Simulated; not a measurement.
Rh34+, configuration [He] 2s1 2p6 3s1 4f1 (not the ground configuration).

Method: Dirac Kohn-Sham, LDA (Slater exchange, Perdew-Wang correlation), spin-unpolarised, spherical densities, finite nucleus; open shells fill j = l - 1/2 first; Fermi nuclear charge, rms radius 4.4945 fm; computed with a radial shooting solver on a logarithmic mesh with Libxc functionals.

Energy parts (hartree):
part                       energy
total                 -3678.03970
kinetic                3855.21177
electron-nucleus      -7904.41691
Hartree                 439.04199
exchange-correlation    -67.87655

Orbitals (lengths in bohr, moments of r in powers of bohr; r(max) is where P^2 peaks; r(90%) holds 90 % of the orbital's charge):
orbital,occ.,eigenvalue (hartree),<1/r>,r(max),r(90%),small-component weight
1s1/2,2,-924.2141,47.05,0.02118,0.0585,2.71e-02
2s1/2,1,-194.8805,11.07,0.1184,0.213,5.91e-03
2p1/2,2,-187.3237,11.02,0.09142,0.190,5.88e-03
2p3/2,4,-181.7004,10.42,0.09536,0.196,5.68e-03
3s1/2,1,-78.55370,4.537,0.3165,0.482,2.29e-03
3p1/2,0,-75.97882,4.489,0.2978,0.467,2.25e-03
3p3/2,0,-74.52814,4.331,0.3048,0.476,2.20e-03
4s1/2,0,-42.01081,2.448,0.6227,0.864,1.20e-03
4f5/2,1,-37.97838,2.243,0.4463,0.730,1.06e-03
4f7/2,0,-37.91983,2.236,0.4475,0.731,1.06e-03

The highest occupied level is 4f5/2 at -1033.4 eV. The configuration is held as typed, so some empty levels lie below it. The electron density at the nucleus is 1.14e+05 e/bohr^3.

Timing: the calculation behind this took 0.05 s of wall time on one thread (processor not recorded).
